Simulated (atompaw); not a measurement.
# Ranking PAW (atompaw) potentials for Cm (Z = 96)

All share these settings but for the change named:

- Element: curium
- Generator: atompaw 4.2.0.5
- Type: PAW
- Functional: PBE
- Relativity: scalar-relativistic
- Frozen core: [Xe] 4f14 5d10
- Valence charge: 18
- Reference configuration: 5f6.5 6s2 6p6 6d1.5 7s2 7p0
- Partial waves: 6s (bound): rc 1.70 bohr; 7s (bound): rc 2.85 bohr; 6p (bound): rc 1.85 bohr; 7p (bound, empty): rc 2.75 bohr; 6d (bound): rc 2.85 bohr; 6d channel at 1 Ry: rc 2.85 bohr; 5f (bound): rc 1.60 bohr; 5f channel at 3.8 Ry: rc 1.60 bohr
- Local potential: bessel scheme, radius 2.05 bohr
- Core correction: smooth core density matched at 1.80 bohr
- Augmentation charge: sinc compensation charge, radius 2.65 bohr; PAW radius 2.85 bohr; waves and projectors: modrrkj vanderbiltortho

Cutoff: the first of the cutoffs (Ry, on a coarse ladder) from which the occupation-weighted sum of valence levels, in a spherical-Bessel basis at the reference potential, stays within 10 and 1 mRy of its value at 400 Ry; the density cutoff is not measured.

The base gives 70 Ry.

Of 10 variants that were run, those that failed, showed a ghost or another fault, or gave nearly equal values are left out.

A variant can come out equal or close to the base.

(1) Rank these variants from softest to hardest (loose cutoff).
A. reference 5f7 6s2 6p6 6d1 7s2 7p0
B. all radii scaled by about 1.15 (s 1.94, p 2.12, d 3.26, f 1.84 bohr); local potential bessel scheme, radius 2.36 bohr; augmentation sinc compensation charge, radius 3.04 bohr; PAW radius 3.26 bohr; waves and projectors: modrrkj vanderbiltortho; core correction smooth core density matched at 2.06 bohr
C. wave 5f (bound): rc 1.60 bohr becomes 5f (bound): rc 2.00 bohr
D. augmentation sinc compensation charge, radius 2.65 bohr; PAW radius 2.85 bohr; waves and projectors: custom polynom gramschmidtortho

Results:

(1) C (40 Ry), B (50 Ry), A (70 Ry), D (80 Ry).

Run times: 5 timed runs behind this took 16 to 17 s of wall time each (median 16 s), on one thread (processor not recorded).
